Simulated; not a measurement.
Problem. Sg2+, 104 electrons, occupied as [Hg] 5f14 6p4 6d3 7s1 7d2 (not the ground configuration). All-electron calculation, Dirac Kohn-Sham, RPBE, spin-unpolarised, spherical densities, finite nucleus; open shells are shared between the two j in proportion to 2j + 1; Fermi nuclear charge, rms radius 5.97 fm (estimated from 0.836 A^(1/3) + 0.57 fm). Program: a radial shooting solver on a logarithmic mesh with Libxc functionals. Some entries of the table are withheld. Estimate them.

orbital,occ.,eigenvalue (Ry),<r^2> (bohr^2),<1/r> (bohr^-1)
1s1/2,2,-12138.94,0.0001705,(1)
2s1/2,2,-2404.113,0.002446,42.72
2p1/2,2,-2335.550,0.001613,42.99
2p3/2,4,-1749.729,0.002764,26.91
3s1/2,2,-635.4034,0.01601,15.19
3p1/2,2,-602.6266,0.01410,15.16
3p3/2,4,-462.7867,0.02008,10.88
3d3/2,4,-411.4693,0.01479,(2)
3d5/2,6,-385.9754,0.01633,(3)
4s1/2,2,-177.1539,0.07236,6.496
4p1/2,2,-161.4733,0.07072,6.403
4p3/2,4,-122.5375,0.09541,4.944
4d3/2,4,-98.00632,0.09161,4.774
4d5/2,6,-91.36854,0.09886,4.522
4f5/2,6,-59.07277,0.08675,4.298
4f7/2,8,-57.16823,0.09000,4.203
5s1/2,2,-44.92093,0.2874,2.977
5p1/2,2,-38.16958,0.3019,2.870
5p3/2,4,-27.56890,0.4066,2.304
5d3/2,4,-17.71666,0.4743,2.091
5d5/2,6,-16.17445,0.5143,1.988
6s1/2,2,-9.17909,1.281,1.282
6p1/2,1.33333,-6.94831,1.505,(4)
6p3/2,2.66667,-4.97829,2.143,(5)
5f5/2,6,-4.93577,0.8282,1.558
5f7/2,8,-4.65785,0.8713,1.517
6d3/2,1.2,-2.42417,3.581,0.7170
6d5/2,1.8,-2.25010,3.940,0.6802
7s1/2,1,-2.18037,6.539,0.5333
7p1/2,0,-1.62040,8.708,0.4601
7p3/2,0,-1.30088,12.27,0.3804
7d3/2,0.8,-0.75101,23.25,0.2734
7d5/2,1.2,-0.72482,24.68,0.2656
6f5/2,0,-0.60860,19.45,0.2969
6f7/2,0,-0.60214,19.98,0.2922

Solution. 
(1) 1s1/2 <1/r> (bohr^-1): 162.6
(2) 3d3/2 <1/r> (bohr^-1): 10.79
(3) 3d5/2 <1/r> (bohr^-1): 10.07
(4) 6p1/2 <1/r> (bohr^-1): 1.170
(5) 6p3/2 <1/r> (bohr^-1): 0.9387

Cost: the run behind this took 0.2 s on one thread (processor not recorded).
